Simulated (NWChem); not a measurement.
```
              SMILES  formula  geometry optimised at
-  -----------------  -------  ---------------------
A  [OH][Sb]([OH])[F]  SbH2O2F          PBE0/def2-SVP
B       [Br][Sr][Br]    SrBr2    PBE-D3(BJ)/def2-SVP
C      [SeH][Cd][Br]  CdHSeBr          PBE0/def2-SVP
D       [SiH3][MoH5]   MoSiH8          PBE0/def2-SVP
```

Question: Rank by dipole moment, lowest first, as NWChem gives it at PBE/STO-3G, non-relativistic. Flexible species stand in one conformer each, which need not be the lowest.

Answer: C (0.90 D), A (1.76 D), D (2.48 D), B (3.35 D)
